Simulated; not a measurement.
Calculated with an electronic-structure code (gas phase, PBE0-D4/def2-TZVP geometries, no zero-point term in ΔE). CCSD(T)/CBS is the MP2 limit (def2-TZVPP, def2-QZVPP) plus CCSD(T) − MP2 in def2-TZVPP, frozen cores. This one scheme is used for every species. DFT in def2-TZVPP. B3LYP here is the variant with VWN-RPA as its local correlation; programs differ in this. One conformer a species, not always the lowest.

`CO[SiH](C)N` + H–F → `CO[SiH](N)F` + CH₄  (ligand exchange at the Si–C bond)

Is it downhill or uphill in electronic energy at CCSD(T)/CBS, and by how much? (An estimate is asked.)

Computed: Downhill: ΔE = -39.0 kcal/mol.

What do these levels give: B3LYP-D4, CAM-B3LYP, RPA@PBE/def2-TZVPP, HF/def2-SVP, MP2/def2-TZVPP, MP2/def2-QZVPP? (Estimate.)

The calculation gave: B3LYP-D4 -40.5, CAM-B3LYP -42.8, RPA@PBE/def2-TZVPP -38.9, HF/def2-SVP -43.5, MP2/def2-TZVPP -39.0, MP2/def2-QZVPP -39.0 kcal/mol.

Largest T1 diagnostic among the species: 0.011.

From BLYP to BHLYP (50 % exact exchange), in def2-TZVPP and without D4, ΔE moves by −1.4 kcal/mol. Leaving LDA and LC-ωPBE aside and taking each functional with its dispersion term where it has one, the values, not all of them listed here, spread over 6.2 kcal/mol, from BHLYP-D4 to revPBE-D4. LDA lies +0.8 kcal/mol from PBE without D4.

Wall-clock times of runs on species here (2 to 14 atoms): PBE0-D4/def2-TZVPP single point (4 runs), 0.15 to 3.5 s each; PBE0-D4/def2-TZVP vibrational analysis (4 runs), 1.2 s to 3.4 min each. They ran on 2 to 4 threads of AMD EPYC 7B13 (where recorded). Some hosts were shared with other jobs. The program was a development build.
